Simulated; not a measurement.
Values are calculated unless marked as measured or tabulated.
Q: Species: Po53+. Configuration: [Ar] 3d10 4s2 4p1. Code: a radial shooting solver on a logarithmic mesh with Libxc functionals. Model: Dirac Kohn-Sham, LDA (Slater exchange, Perdew-Wang correlation), spin-unpolarised, spherical densities, finite nucleus; open shells are shared between the two j in proportion to 2j + 1; Fermi nuclear charge, rms radius 5.5628 fm. Some entries of the table are withheld. Estimate them.

| orbital | occ. | eigenvalue (eV) | <r^2> (bohr^2) | r(max) (bohr) |
|---|---|---|---|---|
| 1s1/2 | 2 | -95955.31 | 0.0003361 | 0.009487 |
| 2s1/2 | 2 | -19708.01 | 0.005005 | 0.05547 |
| 2p1/2 | 2 | -19085.43 | 0.003503 | (1) |
| 2p3/2 | 4 | -16621.41 | 0.004669 | (2) |
| 3s1/2 | 2 | (3) | 0.03135 | 0.1548 |
| 3p1/2 | 2 | -6585.822 | 0.02826 | 0.1437 |
| 3p3/2 | 4 | -6008.043 | 0.03392 | 0.1592 |
| 3d3/2 | 4 | -5566.693 | 0.02549 | 0.1228 |
| 3d5/2 | 6 | -5442.508 | 0.02699 | 0.1269 |
| 4s1/2 | 2 | -3364.977 | 0.1206 | 0.3253 |
| 4p1/2 | 0.333333 | -3244.637 | 0.1176 | 0.3192 |
| 4p3/2 | 0.666667 | -3045.516 | 0.1337 | 0.3428 |
| 4d3/2 | 0 | -2860.073 | 0.1236 | 0.3237 |
| 4d5/2 | 0 | -2816.952 | 0.1280 | 0.3301 |
| 5s1/2 | 0 | -1994.691 | 0.3335 | 0.5682 |

A: 
(1) 2p1/2 r(max) (bohr): 0.04037
(2) 2p3/2 r(max) (bohr): 0.04829
(3) 3s1/2 eigenvalue (eV): -6861.644

Time and hardware: the run behind this took 0.13 s (wall time) on one thread (processor not recorded).
